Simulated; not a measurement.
Reaction (silylene formation by 1,1-elimination): `CC[SiH](C)F` → `CCF` + `C[SiH]`

Computed with an electronic-structure code on PBE0-D4/def2-TZVP structures; ΔE is electronic, products minus reactants. CCSD(T)/CBS is the MP2 limit (def2-TZVPP, def2-QZVPP) plus CCSD(T) − MP2 in def2-TZVPP, frozen cores. This one scheme is used for every species. Functionals use def2-TZVPP. Each species was taken in one conformer, which may not be the lowest.

Is it downhill or uphill in electronic energy at CCSD(T)/CBS, and by how much? (Best estimate.)

The program gave: Uphill: ΔE = +107.7 kcal/mol.

What do these levels give: B97M-V, BHLYP-D4, ωB97X-V, B2PLYP, BLYP, RPA@PBE/def2-TZVPP? (Best estimate.)

Computed: B97M-V 105.7, BHLYP-D4 108.0, ωB97X-V 107.7, B2PLYP 104.9, BLYP 95.3, RPA@PBE/def2-TZVPP 99.6 kcal/mol.

Largest T1 diagnostic among the species: 0.012.

In def2-TZVPP, CCSD(T) changes the Hartree–Fock value by +3.8 kcal/mol (the triples alone add +0.7 kcal/mol) and MP2 changes it by +10.6 kcal/mol. From PBE to PBE0 (25 % exact exchange), in def2-TZVPP and without D4, ΔE moves by +4.0 kcal/mol. The D4 term adds +4.0 kcal/mol with B3LYP and +2.3 kcal/mol with PBE0; it sums over pairs of atoms, weighted by their polarisabilities, and B3LYP, whose exchange is more repulsive, gets the larger term.

B3LYP here is the variant with VWN-RPA as its local correlation; programs differ in this.

Wall-clock times of runs on species here (6 to 14 atoms): BHLYP-D4/def2-TZVPP single point (3 runs), 0.95 to 1.6 s each on 2 to 4 threads; CCSD(T)/def2-QZVPP single point, 3.9 min on 2 threads. The processor was AMD EPYC 9R45 (where recorded). Some hosts were shared, so the times are rough. The program was a development build.
